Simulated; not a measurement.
Reaction (redistribution): `N[CH2][Zn][SiH3]` + `B[S][Al]([F])[F]` → `B[S][Zn][CH2]N` + `[F][Al]([F])[SiH3]`

Computed with an electronic-structure code on PBE0-D4/def2-TZVP structures; ΔE is electronic, products minus reactants. CCSD(T)/CBS is the MP2 limit (def2-TZVPP, def2-QZVPP) plus CCSD(T) − MP2 in def2-TZVPP, frozen cores. Functionals use def2-TZVPP. HSE06 is defined as in plane-wave codes. Scalar relativity is left out up to krypton. One conformer a species, not always the lowest. Close contacts that the SMILES don't draw, and that count in the energies: H···Al 1.92 Å in `B[S][Al]([F])[F]`.

```csv
level,ΔE (kJ/mol),difference from CCSD(T)/CBS
BLYP-D4,10.4,-7.7
BHLYP-D4,10.6,-7.5
CAM-B3LYP-D4,12.9,-5.2
B2PLYP,13.7,-4.4
r2SCAN,23.7,5.6
r2SCAN0,22.9,4.8
HSE06,17.6,-0.5
BHLYP,10.3,-7.8
CAM-B3LYP,12.7,-5.4
LC-ωPBE,20.2,2.1
HF/def2-SVP,4.4,-13.7
CCSD/def2-TZVPP,15.2,-2.9
HF/def2-QZVPP,-1.4,-19.5
SCS-MP2/def2-QZVPP,16.5,-1.6
MP2/CBS(def2),20.8,2.7
CCSD/CBS(def2),16.1,-2.0
CCSD(T)/CBS,18.1,0
```

Largest T1 diagnostic among the species: 0.016.

At CCSD(T), def2-SVP lies +6.6 kJ/mol from the extrapolated value and def2-TZVPP −0.9 kJ/mol. Leaving LDA and LC-ωPBE aside and taking each functional with its dispersion term where it has one, the values, not all of them listed here, spread over 14.5 kJ/mol, from BLYP-D4 to B97M-V. LDA lies +5.8 kJ/mol from PBE without D4.

CCSD(T)/CBS has its own doubt, a few kJ/mol, so smaller differences from it don't rank the levels.

Wall times of runs on species here (7 to 11 atoms): BLYP-D4/def2-TZVPP single point (4 runs), 1.4 to 3.1 s each on 2 to 4 threads, plus one NVIDIA H100 GPU for one of the runs; PBE0-D4/def2-TZVP vibrational analysis (4 runs), 76 s to 2.1 min each on 2 to 4 threads, plus one NVIDIA H100 GPU for one of the runs. They ran on AMD EPYC 7R13 or Intel Xeon Platinum 8375C (where recorded). Some hosts and some GPUs were shared, and the program was a development build.
